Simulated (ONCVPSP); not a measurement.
# Cr (Z = 24): ONCV pseudisation with PBEsol, scalar-relativistic reference atom.

Input for ONCVPSP 4.0.1:

```
# ATOM AND REFERENCE CONFIGURATION
# atsym  z   nc   nv     iexc    psfile
  Cr 24.00    3    4  -116133      upf
#
#   n    l    f
    1    0    2.00
    2    0    2.00
    2    1    6.00
    3    0    2.00
    3    1    6.00
    3    2    5.00
    4    0    0.75
#
# PSEUDOPOTENTIAL AND OPTIMIZATION
# lmax
    2
#
#   l,   rc,      ep,       ncon, nbas, qcut
    0    1.80    0.00    5    8    7.80
    1    0.95    0.00    4    7   10.40
    2    1.65    0.00    4    9    8.80
#
# LOCAL POTENTIAL
# lloc, lpopt,  rc(5),   dvloc0
    4    5    0.65    1.00
#
# VANDERBILT-KLEINMAN-BYLANDER PROJECTORs
# l, nproj, debl
    0    2    3.50
    1    3    3.60
    2    2    2.20
#
# MODEL CORE CHARGE
# icmod, fcfact, rcfact
    3    3.50    1.05
#
# LOG DERIVATIVE ANALYSIS
# epsh1, epsh2, depsh
   -4.00    5.00    0.02
#
# OUTPUT GRID
# rlmax, drl
    6.00    0.01
#
# TEST CONFIGURATIONS
# ncnf
    4
# nvcnf
#   n    l    f
    4
    3    0    2.00
    3    1    6.00
    3    2    5.00
    4    0    1.00
#
    4
    3    0    2.00
    3    1    6.00
    3    2    5.00
    4    0    0.00
#
    4
    3    0    2.00
    3    1    6.00
    3    2    4.00
    4    0    0.00
#
    4
    3    0    2.00
    3    1    6.00
    3    2    2.00
    4    0    0.00
#
```

Command:

```bash
oncvpsp.x < Cr.dat > Cr.out
```

Output (shortened: citation, most of the input echo, consistency checks and plot data are left out):

```
ONCVPSP  (Optimized Norm-Conservinng Vanderbilt PSeudopotential)
scalar-relativistic version 4.0.1

#   n    l    f        energy (Ha)
    1    0    2.00    -2.1593704E+02
    2    0    2.00    -2.4543940E+01
    2    1    6.00    -2.0646860E+01
    3    0    2.00    -2.7694495E+00
    3    1    6.00    -1.7249036E+00
    3    2    5.00    -1.6627078E-01
    4    0    0.75    -1.9867980E-01

Reference configufation results
  iterations    38
  all-electron total energy (Ha)   -1.04940967D+03

Begin loop to  construct optimized pseudo wave functions
and semi-local pseudopoentials for all angular momenta

Calculating optimized projector #   1

 for l=   0

    Fraction of norm inside rc  0.983567
    Optimizing pswf for qcut=   7.80 a_B^-1,  ecut=  30.43 Ha
    Residual kinetic energy error=  1.16D-06 Ha

    Energy error per electron        Cutoff
         Ha          eV             Ha
         0.01000     0.27211        7.30
         0.00100     0.02721       18.12
         0.00010     0.00272       23.26
         0.00001     0.00027       27.02

Calculating optimized projector #   2

 for l=   0

    Fraction of norm inside rc  0.081680
    Optimizing pswf for qcut=   7.80 a_B^-1,  ecut=  30.43 Ha
    Residual kinetic energy error=  1.26D-06 Ha

    Energy error per electron        Cutoff
         Ha          eV             Ha
         0.01000     0.27211        5.23
         0.00100     0.02721       13.81
         0.00010     0.00272       21.79
         0.00001     0.00027       26.64

   Wellstate for l =  1  n =  5
     eigenvalue =   1.8751
     asymptotic potential =   2.3751
     half-point radius =  3.1145

   Wellstate for l =  1  n =  6
     eigenvalue =   5.4751
     asymptotic potential =   5.9751
     half-point radius =  2.6228

Calculating optimized projector #   1

 for l=   1

    Fraction of norm inside rc  0.543108
    Optimizing pswf for qcut=  10.41 a_B^-1,  ecut=  54.15 Ha
    Residual kinetic energy error=  1.97D-04 Ha

    Energy error per electron        Cutoff
         Ha          eV             Ha
         0.01000     0.27211       19.16
         0.00100     0.02721       42.80
         0.00010     0.00272       78.38
         0.00001     0.00027      155.19

Calculating optimized projector #   2

 for l=   1

    Fraction of norm inside rc  0.046507
    Optimizing pswf for qcut=  10.41 a_B^-1,  ecut=  54.15 Ha
    Residual kinetic energy error=  4.85D-05 Ha

    Energy error per electron        Cutoff
         Ha          eV             Ha
         0.01000     0.27211       16.79
         0.00100     0.02721       23.44
         0.00010     0.00272       49.68
         0.00001     0.00027       88.64

Calculating optimized projector #   3

 for l=   1

    Fraction of norm inside rc  0.034661
    Optimizing pswf for qcut=  10.41 a_B^-1,  ecut=  54.15 Ha
    Residual kinetic energy error=  2.17D-04 Ha

    Energy error per electron        Cutoff
         Ha          eV             Ha
         0.01000     0.27211       19.36
         0.00100     0.02721       27.51
         0.00010     0.00272       92.94
         0.00001     0.00027      255.89

   Wellstate for l =  2  n =  5
     eigenvalue =   2.0337
     asymptotic potential =   2.5337
     half-point radius =  3.5588

Calculating optimized projector #   1

 for l=   2

    Fraction of norm inside rc  0.680556
    Optimizing pswf for qcut=   8.79 a_B^-1,  ecut=  38.61 Ha
    Residual kinetic energy error=  1.95D-05 Ha

    Energy error per electron        Cutoff
         Ha          eV             Ha
         0.01000     0.27211       26.44
         0.00100     0.02721       31.64
         0.00010     0.00272       35.54
         0.00001     0.00027       56.61

Calculating optimized projector #   2

 for l=   2

    Fraction of norm inside rc  0.121803
    Optimizing pswf for qcut=   8.79 a_B^-1,  ecut=  38.61 Ha
    Residual kinetic energy error=  1.34D-04 Ha

    Energy error per electron        Cutoff
         Ha          eV             Ha
         0.01000     0.27211       28.44
         0.00100     0.02721       34.15
         0.00010     0.00272       39.95
         0.00001     0.00027      125.49

Construct Vanderbilt / Kleinmman-Bylander projectors

B matrix Hermiticity error, ll=   0
   1   2    1.8764E-04

  Orthonormal projector coefficients  1.7252E+01  1.6761E+00

B matrix Hermiticity error, ll=   1
   1   2   -3.8000E-04
   1   3    7.6264E-04
   2   3    1.5098E-04

  Orthonormal projector coefficients  5.7212E+01  1.2639E+01  1.6947E+00

B matrix Hermiticity error, ll=   2
   1   2   -1.4343E-04

  Orthonormal projector coefficients -6.2169E+00 -3.0060E+00

Model core correction analysis
  based on d2Exc/dn_idn_j

d2excae - all-electron derivatives

   -4.082896D-02   -3.756394D-02   -2.380586D-02   -1.920538D-03
   -3.756425D-02   -3.568472D-02   -2.375325D-02   -2.433108D-03
   -2.380638D-02   -2.375353D-02   -2.195358D-02   -1.135319D-02
   -1.920265D-03   -2.432409D-03   -1.134426D-02   -3.919934D-02

d2excps - pseudofunction derivatives with no core correction

   -4.976857D-02   -3.977042D-02   -2.398527D-02   -2.651104D-03
   -3.977115D-02   -3.799441D-02   -2.550762D-02   -2.580442D-03
   -2.398542D-02   -2.550789D-02   -2.330152D-02   -1.123091D-02
   -2.651593D-03   -2.579755D-03   -1.122198D-02   -3.924657D-02

rms 2nd derivative error    2.551607E-03

rmatch, rhocmatch    0.4738   24.9983

Teter function model core charge with specified parameters

d2excps - pseudofunction derivatives with core correction

   -4.301070D-02   -3.840853D-02   -2.378878D-02   -2.195114D-03
   -3.840873D-02   -3.742438D-02   -2.537304D-02   -2.492274D-03
   -2.378913D-02   -2.537331D-02   -2.325744D-02   -1.121911D-02
   -2.194859D-03   -2.491582D-03   -1.121018D-02   -3.921570D-02

rms 2nd derivative error    1.011032E-03

Pseudoatom total energy  -85.805501

Diagnostic tests using Vanderbilt-Kleinman-Bylander pseudopotentials
  1 or more projectors used as specified by nproj input data

   l    rcore       rmatch      e in        delta e   norm test  slope test

   0   1.8093397   1.8642752  -2.7694495   0.0000019   1.0001472   1.0001269
   0   1.8093397   1.8642752  -0.1986798   0.0000011   1.0000173   1.0000132

   1   0.9539732   0.9829379  -1.7249036  -0.0000329   1.0001395   1.0001964
   1   0.9539732   0.9829379   1.8750965   0.0000135   1.0004269   1.0004269
   1   0.9539732   0.9829379   5.4750965   0.0001024   1.0006021   1.0006021

   2   1.6540567   1.7042775  -0.1662708  -0.0000011   1.0000594   1.0000601
   2   1.6540567   1.7042775   2.0337292   0.0000373   1.0001595   1.0001595

 Testing for bound ghosts
   n   l    E NL Schr. Eq   E Basis Diag.   E Cutoff

   1   0       -2.769448       -2.769446     80.98
   2   0       -0.198679       -0.157451     80.98

   2   1       -1.724936       -1.718539    331.60

   3   2       -0.166272       -0.160445    161.93

 Testing for highly-localized positive-energy ghosts
       l    <radius>/rc     E Basis Diag.   E Cutoff

       0        0.831343        6.108379     80.98  WARNING - GHOST(+)

Test configuration 0

   n   l     f        eae           eps        diff
   1   0  2.0000 -215.93704093
   2   0  2.0000  -24.54393952
   2   1  6.0000  -20.64685981
   3   0  2.0000   -2.76944954   -2.76944762    1.92D-06
   3   1  6.0000   -1.72490356   -1.72493646   -3.29D-05
   3   2  5.0000   -0.16627078   -0.16627184   -1.05D-06
   4   0  0.7500   -0.19867980   -0.19867869    1.11D-06

    Total energies and differences
      AE_ref= -1.04940967D+03  AE_tst= -1.04940967D+03  dif=  0.00D+00
      PS_ref= -8.58055007D+01  PS_tst= -8.58055007D+01  dif= -8.24D-13
      PSP excitation error=  8.24D-13

Test configuration 1

   n   l     f        eae           eps        diff
   1   0  2.0000 -215.87840031
   2   0  2.0000  -24.48745793
   2   1  6.0000  -20.59018604
   3   0  2.0000   -2.71104803   -2.71098615    6.19D-05
   3   1  6.0000   -1.66611275   -1.66617681   -6.41D-05
   3   2  5.0000   -0.10763331   -0.10759840    3.49D-05
   4   0  1.0000   -0.14758633   -0.14763574   -4.94D-05

    Total energies and differences
      AE_ref= -1.04940967D+03  AE_tst= -1.04945291D+03  dif= -4.32D-02
      PS_ref= -8.58055007D+01  PS_tst= -8.58487462D+01  dif= -4.32D-02
      PSP excitation error= -1.28D-06

Test configuration 2

   n   l     f        eae           eps        diff
   1   0  2.0000 -216.13529361
   2   0  2.0000  -24.73424801
   2   1  6.0000  -20.83786298
   3   0  2.0000   -2.96636522   -2.96669589   -3.31D-04
   3   1  6.0000   -1.92297685   -1.92297131    5.55D-06
   3   2  5.0000   -0.36175879   -0.36193188   -1.73D-04

    Total energies and differences
      AE_ref= -1.04940967D+03  AE_tst= -1.04920031D+03  dif=  2.09D-01
      PS_ref= -8.58055007D+01  PS_tst= -8.55962034D+01  dif=  2.09D-01
      PSP excitation error=  5.88D-05

Test configuration 3

   n   l     f        eae           eps        diff
   1   0  2.0000 -216.65984857
   2   0  2.0000  -25.27416270
   2   1  6.0000  -21.37622588
   3   0  2.0000   -3.48680026   -3.48661656    1.84D-04
   3   1  6.0000   -2.43692961   -2.43662401    3.06D-04
   3   2  4.0000   -0.83838043   -0.83728847    1.09D-03

    Total energies and differences
      AE_ref= -1.04940967D+03  AE_tst= -1.04861178D+03  dif=  7.98D-01
      PS_ref= -8.58055007D+01  PS_tst= -8.50078145D+01  dif=  7.98D-01
      PSP excitation error=  2.03D-04

Test configuration 4

psatom: WARNING lschvkbb convergence error n,l,iter=   3   2   3
ea(ii),et,emin,emax -1.662718E-01 -1.828990E-01 -1.828990E-01 -1.828990E-01
run_config: WARNING for fully non-local PS atom, stg. 1
 WARNING no output for configuration 5
```

The run took about 4.7 s on one core of a shared server CPU.
